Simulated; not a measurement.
`B[O][Al]1[BH][SiH2]1`. The species carries charge 0 and has multiplicity 1.

Cartesian coordinates in Å:
```
B 0.153 -2.694 -0.233
O -0.354 -1.602 0.364
Al -0.484 0.068 0.555
B -0.843 1.972 1.017
Si 0.366 2.167 -0.378
H -0.204 -3.778 0.142
H 0.951 -2.573 -1.128
H -1.465 2.660 1.752
H 1.157 3.059 -1.271
H 0.721 0.721 -0.820
```

What are the harmonic wavenumbers in cm⁻¹ at PBE0-D4/def2-TZVP (finite differences of forces, unscaled)? (An estimate is asked.)

The calculation gave: 33, 54, 104, 175, 202, 244, 298, 368, 504, 628, 695, 748, 795, 863, 1008, 1062, 1169, 1241, 1413, 1904, 2196, 2526, 2613, 2728.

Is this a minimum?

Yes, all 24 modes are real.

Give the ideal-gas thermochemistry at 298.15 K and 1 bar (rigid rotor, harmonic oscillator; point group Cs, symmetry number 1).

Zero-point energy 141.0 kJ/mol; H(298) − E = 165.8 kJ/mol; entropy 383.3 J/(mol·K), of which translation 166.0, rotation 113.6, vibration 103.6; G(298) − E = 51.5 kJ/mol. Modes under 100 cm⁻¹ are hindered rotations or soft bends, so the harmonic entropy is rough.

Wall times of runs on this molecule (10 atoms): PBE0-D4/def2-TZVP relaxation, 3.7 min; PBE0-D4/def2-TZVP vibrational analysis, 4 min. They ran on 2 threads of Arm Neoverse V1. The hosts were shared with other jobs. The program was a development build.
